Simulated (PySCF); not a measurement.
Species: `[H]/N=C\[C@@H]([SiH3])[SiH2]C#CC#N`. The columns A, B, C and D hold Mulliken, IAO, Hirshfeld and ESP-fitted charges (e) of one PBE0/pcSseg-1 density (PySCF), in a shuffled order. Coordinates in Å (GFN2-xTB); the density's dipole moment is (-3.02, 1.55, -4.08) D.

```tsv
atom	x	y	z	A	B	C	D
N1	4.442	0.445	2.565	-0.207	-0.435	-0.190	-0.172
C2	3.666	0.357	1.721	-0.141	+0.520	+0.143	+0.093
C3	2.741	0.252	0.725	+0.216	-0.189	-0.043	-0.008
C4	1.913	0.166	-0.157	-0.220	-0.147	-0.262	-0.093
Si5	0.632	0.004	-1.487	+0.722	+0.440	+0.786	+0.378
C6	-1.053	-0.172	-0.604	-0.813	-0.355	-0.676	-0.192
Si7	-1.573	1.388	0.383	+0.518	+0.349	+0.608	+0.322
C8	-1.024	-1.339	0.314	+0.053	+0.423	+0.043	+0.041
N9	-1.740	-2.370	0.288	-0.331	-0.778	-0.433	-0.237
H10	0.678	1.217	-2.307	-0.046	-0.064	-0.100	-0.059
H11	0.949	-1.202	-2.258	-0.039	-0.061	-0.094	-0.058
H12	-1.815	-0.350	-1.373	+0.172	+0.110	+0.158	+0.046
H13	-1.697	2.492	-0.570	-0.069	-0.087	-0.111	-0.072
H14	-0.550	1.682	1.384	-0.048	-0.076	-0.106	-0.069
H15	-2.863	1.126	1.020	-0.054	-0.069	-0.102	-0.068
H16	-0.291	-1.289	1.116	+0.133	+0.046	+0.143	+0.043
H17	-2.422	-2.397	-0.471	+0.153	+0.375	+0.237	+0.106
```

Question: Which column most likely holds the ESP-fitted charges?

Answer: B. Σ q r misses the density's dipole by 0.03 D (B), 0.97 D (C), 1.63 D (A), 1.74 D (D). Charges fitted to the outside potential are the only set here that is tied to the molecule's multipoles.

Question: And the Hirshfeld charges?

Answer: D. The mean sizes are 0.121 e (D), 0.232 e (A), 0.249 e (C), 0.266 e (B), and Hirshfeld charges are commonly the smallest of these schemes.

As computed, A = Mulliken, B = ESP-fitted, C = IAO, D = Hirshfeld. Hydrogens on carbon: Mulliken +0.13 to +0.17, ESP-fitted +0.05 to +0.11, IAO +0.14 to +0.16, Hirshfeld +0.04 to +0.05 e.

The Hirshfeld scheme weights the molecular density at each point by an atom's share of the summed free-atom densities. The ESP scheme is a least-squares fit of atom-centred charges to the potential on four shells outside the van der Waals surface, with the total charge fixed.

One conformer (not necessarily the lowest) at the GFN2-xTB geometry, without solvent, vibrations or thermal averaging.

The run behind these numbers computed NMR shieldings as well. The run took 35 s wall on Arm Neoverse V2, one thread, shared host with 64 logical CPUs at a one-minute load of 26, and the process peaked at 0.97 GiB of memory.

Conformer computed: `[H]/[N:9]=[CH:8]\[C@H:6]([SiH2:5][C:4]#[C:3][C:2]#[N:1])[SiH3:7]`: C4–Si5–C6–Si7 65°, Si5–C6–C8–N9 -119°.
